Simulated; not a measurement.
## Which is lower?

The two ends of one reaction step of CH8FNSi, singlet (PBE0-D4/def2-TZVP).

A:

```xyz
12
angstrom
Si -1.2864 0.6847 -0.4281
F -0.2299 -1.5325 2.1582
H -1.1444 1.4895 -1.6745
H -1.2644 1.6024 0.7353
H -2.5417 -0.1008 -0.4847
H -0.1751 -1.1453 1.2809
N 0.0266 -0.4537 -0.2145
C 1.3914 0.0723 -0.1613
H -0.0310 -1.2554 -0.8311
H 1.4366 0.8739 0.5788
H 1.7359 0.4731 -1.1207
H 2.0825 -0.7082 0.1618
```

B:

```json
{"atom": "Si1", "x (Å)": "-1.6322", "y (Å)": "0.3657", "z (Å)": "0.1423"}
{"atom": "F2", "x (Å)": "-2.0059", "y (Å)": "-1.1454", "z (Å)": "0.5823"}
{"atom": "H3", "x (Å)": "-1.2092", "y (Å)": "0.5564", "z (Å)": "-1.2701"}
{"atom": "H4", "x (Å)": "-0.8640", "y (Å)": "1.1696", "z (Å)": "1.1290"}
{"atom": "H5", "x (Å)": "-3.0041", "y (Å)": "0.9677", "z (Å)": "0.1858"}
{"atom": "H6", "x (Å)": "0.6506", "y (Å)": "-1.1118", "z (Å)": "1.0398"}
{"atom": "N7", "x (Å)": "0.5029", "y (Å)": "-0.7277", "z (Å)": "0.1142"}
{"atom": "C8", "x (Å)": "1.5822", "y (Å)": "0.1670", "z (Å)": "-0.2717"}
{"atom": "H9", "x (Å)": "0.4243", "y (Å)": "-1.5123", "z (Å)": "-0.5218"}
{"atom": "H10", "x (Å)": "1.6166", "y (Å)": "1.0052", "z (Å)": "0.4267"}
{"atom": "H11", "x (Å)": "1.3706", "y (Å)": "0.5736", "z (Å)": "-1.2624"}
{"atom": "H12", "x (Å)": "2.5684", "y (Å)": "-0.3079", "z (Å)": "-0.2939"}
```

Computed with an electronic-structure code (basis: def2-TZVPP); correlated methods freeze the cores. B3LYP uses VWN-RPA correlation.

Problem. Which structure is lower at CCSD(T), and by how much? (An estimate is asked for; the value comes from the calculation.)

Solution. The calculation gives: B, by 57.3 kJ/mol (electronic energy, against the other). By their contacts, A is a complex of CH₇NSi ([CH3][NH][SiH3]) + HF and B is a complex of CH₅N ([CH3][NH2]) + SiH₃F ([F][SiH3]).

All methods give the same order:

| method | E(B) − E(A) (kJ/mol) |
| --- | --- |
| SPW92 | -50.9 |
| PBE-D4 | -50.5 |
| BLYP-D4 | -51.7 |
| r2SCAN-D4 | -60.5 |
| B97M-V | -71.2 |
| PBE0-D4 | -53.7 |
| B3LYP-D4 | -54.8 |
| r2SCAN0-D4 | -60.8 |
| BHLYP-D4 | -61.0 |
| CAM-B3LYP-D4 | -57.3 |
| wB97X-V | -59.7 |
| wB97M-V | -62.5 |
| B2PLYP | -56.7 |
| PBE-QIDH | -56.7 |
| RPA on PBE | -58.2 |
| HF | -66.3 |
| MP2 | -54.7 |
| CCSD | -58.9 |
| CCSD(T) | -57.3 |

No T1 diagnostic of these runs exceeds 0.010.

Labels in which every atom is bracketed show which atoms are joined, not bond orders.

For scale, one of the runs: CCSD(T)/def2-TZVPP, 247 basis functions, launched by `dft run in.yaml --threads 4 --pin off --events-out ev --progress --plain --max-ram 9574MiB`. The run took 99 s on 4 CPU threads of an Arm Neoverse V2 (shared host), with 5.2 GiB of host memory at its peak.
